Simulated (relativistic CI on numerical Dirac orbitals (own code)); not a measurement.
Line list: Electric-dipole lines, No XXXVI

These numbers are calculated, not measured: Dirac-Coulomb-Breit CI, separate exchange-only KLI orbitals for each configuration, model QED, unscaled Slater integrals (own radial code, finite nucleus).

Configurations in the expansion (outside the closed core [Kr] 4d10): 4f¹⁴5s²5p⁵, 4f¹⁴5s5p⁶, 4f¹⁴5s²5p⁴5d, 4f¹⁴5s²5p⁴5f, 4f¹⁴5s5p⁵5d, 4f¹⁴5s²5p⁴5g, 4f¹⁴5s5p⁵5f, 4f¹³5s²5p⁶, 4f¹⁴5p⁶5d, 4f¹⁴5s²5p⁴6s, 4f¹⁴5s²5p³5d5f, 4f¹⁴5s5p⁴5d², 4f¹⁴5s5p⁵5g, 4f¹⁴5s²5p⁴6p, 4f¹⁴5p⁶5f, 4f¹⁴5p⁶6s, 4f¹⁴5s²5p³5f6s, 4f¹⁴5s5p⁴5d6s, 4f¹³5s²5p⁵5d, 4f¹⁴5s5p⁵6s, 4f¹⁴5s²5p⁴6d, 4f¹⁴5p⁶5g, 4f¹⁴5s²5p³5f5g, 4f¹⁴5s5p⁴5d5g, 4f¹⁴5p⁵5d², 4f¹⁴5p⁴5d³, 4f¹⁴5p⁴5d²5f, 4f¹⁴5p⁴5d²5g, 4f¹⁴5s²5p³5d6s, 4f¹⁴5s²5p²5d²6s, 4f¹⁴5s²5p²5d5f6s, 4f¹⁴5s5p³5d²6s, 4f¹⁴5s²5p²5d5g6s, 4f¹⁴5s5p³5d5f6s, 4f¹⁴5s²5p³6s², 4f¹⁴5s²5p²5d6s², 4f¹⁴5s²5p²5f6s², 4f¹⁴5s5p³5d6s², 4f¹⁴5s²5p²5g6s², 4f¹⁴5s5p³5f6s². Double excitations out of closed p, d and f shells are left out; levels of such configurations are missing from the list, as are those of other unlisted configurations, and high levels can miss mixing partners. These lack a partner that the ground configuration has and come out too high: 4f¹³5s²5p⁶, 4f¹⁴5s²5p⁴6s, 4f¹⁴5s²5p⁴6p, 4f¹³5s²5p⁵5d, 4f¹⁴5s²5p⁴6d.

```tsv
λ vac (Å)	Lower	Upper	A (s⁻¹)	E lower (eV)	E upper (eV)
32.337	4f¹⁴5s²5p⁵ ²P°3/2 [1]	4f¹⁴5s²5p⁴6s ²P3/2 [50]	3.61e+12	0.000	383.410
44.073	4f¹⁴5s²5p⁵ ²P°3/2 [1]	4f¹⁴5s²5p⁴5d ²P3/2 [21]	3.69e+12	0.000	281.313
44.092	4f¹⁴5s²5p⁵ ²P°3/2 [1]	4f¹⁴5s²5p⁴5d ²S1/2 [20]	5.15e+12	0.000	281.192
44.127	4f¹⁴5s²5p⁵ ²P°3/2 [1]	4f¹⁴5s²5p⁴5d ²D5/2 [19]	3.86e+12	0.000	280.973
44.396	4f¹⁴5s²5p⁴5f ⁴G°9/2 [34]	4f¹⁴5s²5p³5d5f ⁴H11/2 [400]	2.94e+12	331.070	610.338
44.410	4f¹⁴5s²5p⁵ ²P°1/2 [6]	4f¹⁴5s²5p⁴5d ²D3/2 [60]	2.97e+12	136.580	415.760
50.727	4f¹⁴5s²5p⁴5d ⁴F9/2 [9]	4f¹⁴5s5p⁵5d ²F°7/2 [56]	1.37e+12	154.283	398.696
50.824	4f¹⁴5s²5p⁴5d ²F7/2 [5]	4f¹⁴5s5p⁵5d ²F°5/2 [47]	1.59e+12	132.791	376.740
52.781	4f¹⁴5s²5p⁴5d ⁴D5/2 [3]	4f¹⁴5s5p⁵5d ⁴D°5/2 [44]	9.65e+11	131.207	366.109
53.031	4f¹⁴5s²5p⁴5d ²F7/2 [5]	4f¹⁴5s5p⁵5d ⁴F°7/2 [45]	1.06e+12	132.791	366.587
54.070	4f¹⁴5s²5p⁴5d ⁴F9/2 [9]	4f¹⁴5s5p⁵5d ⁴F°9/2 [51]	9.71e+11	154.283	383.584
62.201	4f¹⁴5s²5p⁴5d ²G7/2 [18]	4f¹⁴5s²5p⁴5f ²H°9/2 [85]	1.04e+12	269.237	468.564
62.530	4f¹⁴5s²5p⁴5d ²F7/2 [5]	4f¹⁴5s²5p⁴5f ⁴G°9/2 [34]	9.94e+11	132.791	331.070
62.995	4f¹⁴5s²5p⁴5d ⁴D5/2 [3]	4f¹⁴5s²5p⁴5f ⁴F°7/2 [32]	5.89e+11	131.207	328.024
68.363	4f¹⁴5s²5p⁴5d ⁴F9/2 [9]	4f¹⁴5s²5p⁴5f ⁴G°11/2 [36]	9.19e+11	154.283	335.645
68.556	4f¹⁴5s²5p⁴5d ²F7/2 [8]	4f¹⁴5s²5p⁴5f ²G°9/2 [35]	7.07e+11	153.379	334.231
70.870	4f¹⁴5s²5p⁴5f ⁴G°11/2 [36]	4f¹⁴5s²5p³5d5f ²I13/2 [180]	1.22e+12	335.645	510.591
71.471	4f¹⁴5s²5p⁵ ²P°1/2 [6]	4f¹⁴5s²5p⁴5d ²D3/2 [28]	1.39e+12	136.580	310.054
72.102	4f¹⁴5s²5p⁵ ²P°3/2 [1]	4f¹⁴5s²5p⁴5d ²D5/2 [13]	1.21e+12	0.000	171.956
73.448	4f¹⁴5s²5p⁵ ²P°3/2 [1]	4f¹⁴5s²5p⁴5d ²P3/2 [12]	8.63e+11	0.000	168.805
```

Terms are leading LS components. Brackets give the number of a level in order of energy, since labels repeat. The list gives strong lines, with weight on those to low levels, without lines whose two gauges differ by over a factor of 2.5, among the lowest 400 of 8548 levels, so that lines to higher ones, which can be the strongest, are missing. Levels whose partners in the same complex of configurations lie outside the list can be far off, and so can their lines. Rates are taken at the computed energies, electric ones in the length gauge.

At this charge energies of transitions that change n are usually good to better than 1 %, and those within a shell (Δn = 0) to a few per cent.

From the table, what is the radiative lifetime of 4f¹⁴5s²5p⁴6s ²P3/2?

The listed rates from this level add up to about 3.61e+12 s⁻¹, 100 % of its decay; with all channels τ = 2.77e-13 s.

LS names give the leading component of a level, which can be under half, so a name can repeat, a term be missing and a line seem to break the LS rules.

The calculation behind this took 8.1 s on one thread of Intel Xeon 6975P-C (Granite Rapids). The host was shared, so the time is rough.
